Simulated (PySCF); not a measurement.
System: H2N (cation, charge +1), singlet (an excited state: the ground state is a triplet): symmetric bend, bond length relaxed. Scanned: H-N-H angle. Other coordinates (N-H bond length) were minimised at B3LYP/def2-TZVP.

Computed with: RHF/cc-pVTZ (PySCF); CCSD(T) on RHF/cc-pVTZ, 1 core orbital frozen (PySCF). Both start from one closed-shell determinant, although near 180° the singlet has two-configuration character.

Energies relative to the lowest point of each profile, in mEh:

| a / ° | RHF |
|---|---|
| 180 | 39.2 |
| 172 | 38.0 |
| 164 | 34.5 |
| 132 | 9.4 |
| 124 | 4.2 |
| 116 | 0.9 |
| 108 | 0.0 |
| 100 | 2.1 |
| 92 | 7.7 |
| 84 | 16.9 |
| 76 | 30.0 |
| 68 | 46.9 |

### Question
What does CCSD(T) give at the same points?

### Answer
180: 32.9; 172: 32.3; 164: 30.2; 132: 10.0; 124: 5.0; 116: 1.4; 108: 0.0; 100: 1.2; 92: 5.4; 84: 13.0; 76: 24.1; 68: 38.8 (mEh).
